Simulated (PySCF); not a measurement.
Isomers of C3H4F3NSi, mass 139.007 u with the commonest isotopes. Computed with B3LYP/def2-SVPD in PySCF (dipole) on a GFN2-xTB geometry, gas phase. One conformer each, none proved a minimum here; rigid rotors.

Question: Order these by rotational constant B, largest first.
A. `[N:1]#[C:2][Si@@H:3]([CH2:4][F:5])[CH:6]([F:7])[F:8]` with C2–Si3–C4–F5 -69°, C2–Si3–C6–F7 -134°
B. `C[C@@H](C#N)[Si](F)(F)F`
C. `[H]/[N:1]=[CH:2]\[CH:3]=[CH:4]/[Si:5]([F:6])([F:7])[F:8]` with N1–C2–C3–C4 -178°

Answer: B (1302 MHz), A (1170 MHz), C (950.7 MHz).

Question: Order these by radius of gyration √(Σ m r²/M), largest first.
A. `[H]/[N:1]=[CH:2]\[CH:3]=[CH:4]/[Si:5]([F:6])([F:7])[F:8]` with N1–C2–C3–C4 -178°
B. `[N:1]#[C:2][Si@@H:3]([CH2:4][F:5])[CH:6]([F:7])[F:8]` with C2–Si3–C4–F5 -69°, C2–Si3–C6–F7 -134°
C. `C[C@@H](C#N)[Si](F)(F)F`

Answer: B (2.184 Å), A (2.121 Å), C (1.954 Å).

Question: Order these by rotational constant C, largest first.
A. `[H]/[N:1]=[CH:2]\[CH:3]=[CH:4]/[Si:5]([F:6])([F:7])[F:8]` with N1–C2–C3–C4 -178°
B. `[N:1]#[C:2][Si@@H:3]([CH2:4][F:5])[CH:6]([F:7])[F:8]` with C2–Si3–C4–F5 -69°, C2–Si3–C6–F7 -134°
C. `C[C@@H](C#N)[Si](F)(F)F`

Answer: C (1087 MHz), A (893.0 MHz), B (814.4 MHz).

```csv
SMILES,point group,Ia (u·Å²),Ib (u·Å²),Ic (u·Å²),κ,μa (D),μb (D),μc (D)
[H]/N=C\C=C/[Si](F)(F)F,near Cs,153.29,531.59,565.94,-0.95,1.47,3.49,0.01
C[C@@H](C#N)[Si](F)(F)F,C1,208.41,388.16,464.94,-0.68,0.41,3.49,1.44
N#C[Si@@H](CF)C(F)F,C1,273.46,431.92,620.58,-0.31,1.30,1.89,0.02
```

Time and hardware: 3 timed runs behind this (TDDFT B3LYP/def2-SVPD; inputs of 12 atoms) took 76 s to 1.7 min of wall time each, on one thread of Arm Neoverse N1 or Intel Xeon at 2.5 GHz. The hosts were shared with other jobs.
